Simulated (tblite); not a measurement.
C₇H₁₁PS.
Cartesian coordinates in Å at the GFN2-xTB level; atoms count from 1:
```
atom  x, y, z in Å
C1     3.6958    0.4631   -0.6779
C2     2.2595    0.0812   -0.4942
C3     1.8154   -1.1851   -0.6590
S4     0.1433   -1.4869   -0.4185
C5    -0.2503    0.1524   -0.0323
C6    -1.6737    0.4955    0.2888
C7    -2.1445   -0.2654    1.5298
C8    -2.5811    0.2015   -0.9072
P9     1.0277    1.2904   -0.0419
H10    4.2921   -0.4048   -0.9508
H11    4.0956    0.8884    0.2419
H12    3.7903    1.2148   -1.4606
H13    2.4253   -2.0290   -0.9307
H14   -1.7079    1.5714    0.5012
H15   -3.1519    0.0409    1.8013
H16   -2.1453   -1.3366    1.3371
H17   -1.4827   -0.0658    2.3701
H18   -2.2273    0.7304   -1.7900
H19   -2.5861   -0.8653   -1.1224
H20   -3.5993    0.5195   -0.6962
```

Level: GFN2-xTB in tblite, geometry and Hessian alike; calculated harmonic values, unscaled, isolated species. This tight-binding method is rough: wavenumbers can miss measured ones by several per cent, in bad cases by 10 to 20. One conformer, not necessarily the lowest.

Harmonic wavenumbers (cm⁻¹): 33.7, 42.2, 95.4, 157.2, 192.8, 218.8, 239.0, 261.2, 267.7, 299.9, 414.9, 438.5, 490.2, 505.1, 516.8, 607.5, 677.5, 750.3, 871.9, 911.5, 947.6, 956.8, 982.6, 1003.9, 1023.1, 1107.7, 1119.2, 1129.8, 1154.3, 1207.5, 1216.9, 1300.2, 1331.1, 1400.4, 1401.2, 1415.2, 1472.4, 1473.9, 1490.7, 1492.4, 1498.8, 1504.0, 1531.7, 2914.1, 3002.0, 3015.2, 3025.5, 3030.1, 3030.6, 3031.0, 3032.0, 3036.1, 3038.1, 3108.6.

A = 2334, B = 808.7, C = 692.0 MHz; mass 158.032 u (most abundant isotopes); point group Cs, symmetry number 1.

Question: What is the zero-point energy?

Answer: Half the sum of the wavenumbers: 35208 cm⁻¹ = 100.67 kcal/mol.

Question: Entropy at 298.15 K, 1 bar (ideal gas, RRHO, classical rotation)?

Answer: Translation 41.11, rotation 29.89, vibration 33.54: S = 104.5 cal/(mol K).

Question: And Cp and H(298.15 K) − H(0)?

Answer: Cp = 41.09 cal/(mol K), of which vibrations give 33.14 (their classical limit is 54 R = 107.3); H(298.15 K) − H(0) = 7.50 kcal/mol without the zero-point energy, 5.13 from vibrations.

Question: Blend soft modes into free rotors: weight 1/[1 + (100 cm⁻¹/ν̃)⁴] for the oscillator and the rest for a rotor with moment μB/(μ + B), μ = h/(8π²ν), B = 10⁻⁴⁴ kg m². What vibrational entropy results?

Answer: 30.15 cal/(mol K) in place of 33.54, which changes −T·S at 298.15 K by +1.01 kcal/mol.

Question: Which modes carry the vibrational entropy at 298.15 K?

Answer: 33.7 cm⁻¹: 5.60; 42.2 cm⁻¹: 5.15; 95.4 cm⁻¹: 3.55; 157.2 cm⁻¹: 2.58; 192.8 cm⁻¹: 2.20; 218.8 cm⁻¹: 1.97 cal/(mol K); the other 48 give 12.49 together.

Hindered rotation and anharmonicity are outside this model. Other conformers, if any are populated, would add a mixing term that is left out.

The run took 0.96 s wall on one thread, Arm Neoverse V1 (aarch64), shared host with 32 logical CPUs at a one-minute load of 15. This covers the Hessian and the dipole derivatives.
